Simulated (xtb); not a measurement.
The xtb input:
```
$ xtb mol.xyz --gfn 1 --opt --json

# file mol.xyz
7

C      0.01125773    -0.72203970    -0.79899525
S      0.00095302    -0.01919523     0.83904270
C      0.01877956     0.74750988    -0.79188181
H     -0.85773801    -1.27140398    -1.08430216
H      0.94504552    -1.22380397    -1.07767221
H      0.89980951     1.25919792    -1.04566235
H     -0.92096095     1.23234582    -1.04882695
```

Problem. Give the total energy at the end of the optimisation at the level GFN1-xTB (xtb 6.7.1).

Solution. -10.045859 Ha

Problem. Give the HOMO-LUMO gap at the level GFN1-xTB.

Solution. 4.66 eV
